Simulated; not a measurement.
Reactions of `CC[Te]B(O)O`.

Program: an electronic-structure code. Geometries: PBE0-D4/def2-TZVP. ΔE: electronic, gas phase. CCSD(T)/CBS is the MP2 limit (def2-TZVPP, def2-QZVPP) plus CCSD(T) − MP2 in def2-TZVPP, frozen cores. This one scheme is used for every species. DFT in def2-TZVPP. def2 core potentials past Kr. For Se, Sn, Te outer-core shells are correlated without core-valence functions, which leaves a few kJ/mol of doubt a bond. Scalar relativity is left out up to krypton. One conformer a species, not always the lowest.

| reaction | CCSD/CBS(def2) (kcal/mol) | HF/CBS(def2) (kcal/mol) | ωB97X-V (kcal/mol) | r2SCAN-D4 (kcal/mol) |
| --- | --- | --- | --- | --- |
| `CC[Te]B(O)O` + H₂ → `CC` + `OB(O)[TeH]` | -12.3 | -20.4 | -13.0 | -12.5 |
| `CC[Te]B(O)O` + `C[O][SnH2][SH]` → `C[O][SnH2][S]C` + `C[Te]B(O)O` | 3.1 | 2.4 | 2.8 | 2.6 |
| `CC[Te]B(O)O` + CH₄ → `CC[Te]C` + `OBO` | 17.6 | 15.4 | 18.4 | 20.2 |
| `CC[Te]B(O)O` + `CCO` → `CCOB(O)O` + `CC[TeH]` | -21.6 | -28.5 | -21.5 | -20.9 |
| `CC[Te]B(O)O` + H₂ → `CC[TeH]` + `OBO` | 2.9 | -4.8 | 3.1 | 5.3 |
| `CC[Te]B(O)O` + `CO[Si](F)(S)Cl` → `CO[Si](F)(Cl)SC` + `C[Te]B(O)O` | 2.7 | 1.1 | 2.0 | 2.1 |
| `CC[Te]B(O)O` + SiH₄ → `CC[Te][SiH3]` + `OBO` | -5.5 | -7.3 | -4.6 | -4.6 |
| `CC[Te]B(O)O` + SiH₄ → `OB(O)[Te][SiH3]` + `CC` | -22.4 | -24.1 | -22.7 | -23.9 |
| `CC[Te]B(O)O` + `O=C/C=C\O` → `O[B-]1(O)OC=CC=[O+]1` + `CC[TeH]` | -11.6 | -17.0 | -12.6 | -11.6 |
| `CC[Te]B(O)O` + `FC(F)(F)[SeH]` → `OB(O)[Se]C(F)(F)F` + `CC[TeH]` | -4.1 | -5.9 | -4.8 | -4.6 |

Q: Give the CCSD(T)/CBS values in the same order. (Estimate.)

A: The calculation gave: -10.5, 3.1, 18.2, -20.3, 4.8, 2.8, -4.9, -22.0, -10.5, -3.8 kcal/mol.

Largest T1 diagnostic: 0.018, for `O=C/C=C\O`.

Wall-clock times of runs on species here (2 to 13 atoms): PBE0-D4/def2-TZVPP single point (22 runs), 0.05 to 6.5 s each on 2 to 4 threads, plus one NVIDIA H100 GPU for 7 of the runs; PBE0-D4/def2-TZVP vibrational analysis (13 runs), 0.15 s to 5.2 min each on 2 to 4 threads. They ran on various AMD EPYC and Arm Neoverse processors (where recorded). Some hosts and some GPUs were shared with other jobs. The program was a development build.
